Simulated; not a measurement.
C$_{2}$H$_{9}$GaSi, SMILES `[SiH3]C[CH2][GaH2]`. Total charge 0; spin multiplicity 1.

```xyz
13

Si   -0.8861   -0.2478    1.2860
C     0.8997    0.0030    0.8057
C     0.9968   -0.3872   -0.6770
Ga   -0.4320    0.5898   -1.6748
H    -1.6673    0.3733    0.1399
H    -1.2737   -1.6819    1.2998
H    -1.3517    0.4100    2.5346
H     1.1366    1.0642    0.9401
H     1.5854   -0.5581    1.4498
H     1.9807   -0.1385   -1.0879
H     0.8669   -1.4658   -0.8025
H    -0.4472    2.1599   -1.5325
H    -1.4081   -0.1210   -2.6811
```

Question: List the harmonic frequencies (cm⁻¹, unscaled) at PBE0-D4/def2-TZVP. (An estimate is asked.)

Answer: The calculation gave: 114, 152, 181, 281, 338, 417, 507, 542, 603, 635, 692, 747, 750, 849, 911, 944, 987, 998, 1051, 1084, 1227, 1266, 1440, 1455, 1938, 1954, 2043, 2228, 2237, 3039, 3048, 3082, 3101.

Question: Is this a minimum?

Answer: Yes, all 33 modes are real.

Question: Give the ideal-gas thermochemistry at 298.15 K and 1 bar (rigid rotor, harmonic oscillator; point group C1, symmetry number 1).

Answer: Zero-point energy 244.3 kJ/mol; H(298) − E = 265.8 kJ/mol; entropy 348.6 J/(mol·K), of which translation 169.6, rotation 113.9, vibration 65.1; G(298) − E = 161.9 kJ/mol.

Question: Rotational constants (cm⁻¹)?

Answer: 0.2065, 0.06453, 0.05363.

Wall-clock times of runs on this molecule (13 atoms): PBE0-D4/def2-TZVP relaxation, 65 s; PBE0-D4/def2-TZVP vibrational analysis, 3.8 min. They ran on 4 threads of Arm Neoverse V1. The hosts were shared, so the times are rough. The program was a development build.
